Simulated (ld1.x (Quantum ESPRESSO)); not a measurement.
**Building the TM potential for Ac (PBEsol, scalar-relativistic).**

```
Element                 : Ac (Z = 89)
Generator               : ld1.x (Quantum ESPRESSO) 7.5
Type                    : norm-conserving Troullier–Martins (Kleinman–Bylander form)
Functional              : PBEsol
Relativity              : scalar-relativistic
Frozen core             : [Xe] 4f14 5d10 6s2
Valence charge          : 9
Reference configuration : 5f0 6p6 6d1 7s1.75 7p0.25
Partial waves           : 7s (bound): rc 4.05 bohr; 6p (bound): rc 1.40 bohr; 6d (bound): rc 3.60 bohr; 5f (bound, empty): rc 1.80 bohr
Local potential         : all-electron potential smoothed inside 3.25 bohr (lloc = -1)
Core correction         : Bessel-smoothed model core inside 1.60 bohr
```

Occupied shells without a wave of their own: 7p. They enter only through the test configuration that unscreens the potential, and ld1.x also counts them in the model core charge.

Q: Does the generator finish with these settings?

A: Yes, a potential is produced.

Q: Estimate the cutoffs (Ry, on a coarse ladder) from which the occupation-weighted sum of valence levels, in a spherical-Bessel basis at the reference potential, stays within 10 and 1 mRy of its value at 400 Ry.

A: 140 Ry and 230 Ry.

Q: What does a ghost test show?

A: Ghost states, extra bound levels that the all-electron valence spectrum of the same l lacks: d at -1433.4 eV, s at -17.2 eV. A true bound ghost makes a file unfit for plane-wave use.

Q: Which valence shell sets the plane-wave cutoff?

A: 6p: its level needs 160 Ry to come within 1 mRy, against 45 Ry for 7p.

Q: Tests: 5f0 6p6 6d1 7s2 7p0; 5f0 6p6 6d1 7s1 7p0; 5f0 6p6 6d1 7s0 7p0; 5f0 6p6 6d1 7s1 7p1; 5f0 6p6 6d0 7s2 7p0; 5f0 6p6 6d1.5 7s1.5 7p0; 5f0 6p6 6d2 7s1 7p0. Which has the largest error in its energy relative to the reference configuration, and how large is it?

A: 5f0 6p6 6d1 7s0 7p0, with -191 meV (all-electron minus pseudo) on +16.83 eV.

ld1.x takes every shell without a wave as core, so the model core holds the 7p electrons as well and exchange and correlation see them twice. This cancels in the reference configuration, but the file is broken for other ones, and its errors say nothing about a proper core correction.

Cost: the run behind this took 2.1 s of wall time on one thread (processor not recorded).
